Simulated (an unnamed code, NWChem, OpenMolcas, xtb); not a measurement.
# Ligand exchange: C3H8S + SiH4 → C3H10Si + H2S

Species: C3H8S (2-propanethiol) `CC(C)S`, singlet; SiH4 (silane) `[SiH4]`, singlet; C3H10Si `CC(C)[SiH3]`, singlet; H2S (hydrogen sulfide) `S`, singlet. The partners trade SH for SiH3: C–SH and H–SiH3 bonds give way to C–SiH3 and H–SH.

Shapes, held fixed at every level: PBE0-D4/def2-TZVP. Flexible molecules stand in one conformer, not always the lowest. Programs: unnamed code, NWChem 7.3.0, OpenMolcas 26.06, xtb 6.7.1. A level may come from different programs for different species; with the same settings they agree closely. The zero-point and thermal change to 298 K, harmonic and unscaled (PBE0-D4/def2-TZVP), is -0.7 kJ/mol.

(1) Estimate ΔH(298 K) of this reaction.

## Answers

(1) The highest level, CCSD(T)/CBS estimate, gives ΔH(298 K) = -28.5 kJ/mol; the levels span -30.0 to +74.9. They disagree on the sign: 1 of 8 are positive. GFN0-xTB strays far from the other rows. The column of differences is taken from that level and isn't an error. No measured value is set beside it here. The CBS estimate extrapolates MP2 from def2-TZVPP and def2-QZVPP and adds CCSD(T) − MP2 in the triple-zeta set, cores frozen.

| level | kind | ΔH(298 K) (kJ/mol) | less CCSD(T)/CBS estimate |
| --- | --- | --- | --- |
| GFN0-xTB | semi-empirical | +74.9 | +103.4 |
| r2SCAN-D4/def2-TZVPP | meta-GGA | -28.7 | -0.2 |
| B3LYP/6-31G* (Cartesian functions) | global hybrid | -15.1 | +13.4 |
| B3LYP-D4/def2-TZVPP | global hybrid | -28.1 | +0.4 |
| wB97M-V/def2-TZVPP | range-separated hybrid | -30.0 | -1.5 |
| MP2/def2-SVP | perturbation theory | -24.0 | +4.5 |
| MP2/def2-TZVPP | perturbation theory | -28.0 | +0.5 |
| CCSD(T)/CBS estimate | coupled cluster or CI | -28.5 | 0.0 |

Timing: PBE0-D4/def2-TZVP vibrational analysis in the unnamed code (4 runs, 3 to 14 atoms), 2.9 s to 2.5 min each on 2 to 4 threads. The times give a sense of scale. Some hosts were shared, and the unnamed code was a development build.
